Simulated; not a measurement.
Reaction (substitution at a C–O bond): `CC[O][InH2]` + HI → `CCI` + `[OH][InH2]`

Program: an electronic-structure code. Geometries: PBE0-D4/def2-TZVP. ΔE: electronic, gas phase. CBS: MP2 limit from def2 TZ/QZ plus the TZ coupled-cluster correction, frozen cores. DFT in def2-TZVPP. Elements past krypton have def2 core potentials. For I, In outer-core shells are correlated without core-valence functions, which leaves a few kJ/mol of doubt a bond. One conformer a species, not always the lowest.

CCSD(T)/CBS gives -55.1 kJ/mol.

Question: Another level gave -47.3 kJ/mol. Which?
A. MP2/def2-TZVPP
B. HF/def2-TZVPP
C. PBE-QIDH/def2-TZVPP
D. r2SCANh-D4/def2-TZVPP

Answer: D. r2SCANh-D4 -47.3, HF/def2-TZVPP -42.7, MP2/def2-TZVPP -59.2, PBE-QIDH -51.6 kJ/mol.

Question: What do rigid-rotor, harmonic-oscillator terms from PBE0-D4/def2-TZVP frequencies (298.15 K, 1 bar) make of the CCSD(T)/CBS value? (An estimate is asked.)

Answer: Computed: ΔZPE = +9.5 kJ/mol, ΔH = -47.9 kJ/mol, ΔS = 12 J/(mol·K), ΔG = -51.4 kJ/mol. Modes under 50 cm⁻¹ make the entropy rough.

Largest T1 diagnostic among the species: 0.017.

In def2-TZVPP, CCSD(T) changes the Hartree–Fock value by −5.7 kJ/mol (the triples alone add −1.5 kJ/mol) and MP2 changes it by −16.6 kJ/mol. Leaving LDA and LC-ωPBE aside and taking each functional with its dispersion term where it has one, the values, not all of them listed here, spread over 11.0 kJ/mol, from PBE-QIDH to CAM-B3LYP-D4. LDA lies +13.9 kJ/mol from PBE without D4. From BLYP to BHLYP (50 % exact exchange), in def2-TZVPP and without D4, ΔE moves by +4.6 kJ/mol.

CCSD(T)/CBS has its own doubt, a few kJ/mol and more with outer-core shells, so smaller differences from it don't rank the levels.

Wall times of runs on species here (2 to 11 atoms): PBE0-D4/def2-TZVPP single point (4 runs), 0.35 to 4.4 s each; CAM-B3LYP-D4/def2-TZVPP single point (4 runs), 0.45 to 5 s each; PBE0-D4/def2-TZVP relaxation (4 runs), 2 to 29 s each; PBE0-D4/def2-TZVP vibrational analysis (4 runs), 3.6 s to 5.3 min each. They ran on 2 to 4 threads of AMD EPYC 7R13 or Arm Neoverse V2 (where recorded). Some hosts were shared with other jobs. The program was a development build.
